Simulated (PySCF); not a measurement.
C3H9BO. Atoms are numbered in the order given.

```xyz
14

B      0.8077     0.0454     0.0000
H      1.9566    -0.3494     0.0000
C     -0.4295    -0.9322     0.0000
C     -0.0888    -2.4222     0.0000
H     -1.0687    -0.6807    -0.8714
H     -1.0687    -0.6807     0.8714
H      0.5098    -2.6934     0.8846
H      0.5098    -2.6934    -0.8846
H     -0.9873    -3.0599     0.0000
O      0.6808     1.3945     0.0000
C     -0.5799     2.0383     0.0000
H     -1.1686     1.7727     0.8945
H     -0.4101     3.1245     0.0000
H     -1.1686     1.7727    -0.8945
```
Charge 0, spin multiplicity 1.

Geometry: r2SCAN-D4/def2-SVP. This is a generated structure with no PubChem entry under its InChIKey; it may be hypothetical. The values are those of a single conformer.

Level of theory: PBE/def2-TZVP run with PySCF.

ESP charges are fitted to the potential on shells at 1.4 to 2.0 van der Waals radii. Atomic charges (e):

| atom | meta-Löwdin | ESP fit | Mulliken |
|---|---|---|---|
| B1 | 0.19 | 0.43 | 0.09 |
| H2 | 0.00 | ___ | 0.01 |
| C3 | -0.33 | ___ | -0.29 |
| C4 | -0.33 | -0.50 | -0.33 |
| H5 | 0.12 | ___ | 0.11 |
| H6 | 0.12 | ___ | 0.11 |
| H7 | 0.11 | 0.12 | 0.12 |
| H8 | 0.11 | 0.12 | 0.12 |
| H9 | 0.11 | 0.12 | 0.11 |
| O10 | -0.31 | -0.32 | -0.19 |
| C11 | -0.14 | -0.24 | -0.22 |
| H12 | 0.11 | ___ | 0.12 |
| H13 | 0.13 | ___ | 0.14 |
| H14 | 0.11 | ___ | 0.12 |

**Question.** Fill in the missing entries. (Estimate from the structure and the level; the computed values follow.)

**Answer.** 
- H2, ESP fit: -0.17
- C3, ESP fit: 0.04
- H5, ESP fit: 0.03
- H6, ESP fit: 0.03
- H12, ESP fit: 0.10
- H13, ESP fit: 0.15
- H14, ESP fit: 0.10

Computed Mayer and Wiberg (Löwdin basis) orders of the bonds:
```
bond     Mayer  Wiberg
-------  -----  ------
B1–H2     0.98    0.88
B1–C3     1.00    1.26
C3–C4     1.01    1.28
C3–H5     0.92    0.79
C3–H6     0.92    0.79
C4–H7     0.97    0.90
C4–H8     0.97    0.90
C4–H9     0.97    0.91
B1–O10    1.39    1.94
O10–C11   0.95    1.40
C11–H12   0.96    0.92
C11–H13   0.97    0.93
C11–H14   0.96    0.92
```
